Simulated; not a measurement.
The structure below was handed to an optimiser as a first guess. [BHCl]+, start shape: bent 90.

```xyz
3

B      0.1641     0.0000    -0.6959
H      0.9618     0.0000     0.1017
Cl    -1.1259     0.0000     0.5942
```
Charge +1, spin multiplicity 1.

Calculation: PBE/def2-TZVP, restricted.

After 9 energy evaluations the energy has fallen by 68.7 kcal/mol and the intended bonds are there, in a shape that is linear. The end point (C∞v): minimum.

Final geometry:
```xyz
3

B      0.1355     0.0000    -0.0306
H      1.2886     0.0000    -0.2906
Cl    -1.4241     0.0000     0.3212
```

Bonds are judged by distance (1.2 times the sum of covalent radii, 1.32 for bridging hydrogen, 1.5 where pieces are held stiffly; atoms across a flat four-ring of two O, N, S or halogen bridges, and doubly bridged s-block atoms, are not joined).

The first relaxation and Hessian took about 18 core-seconds (a rough figure).
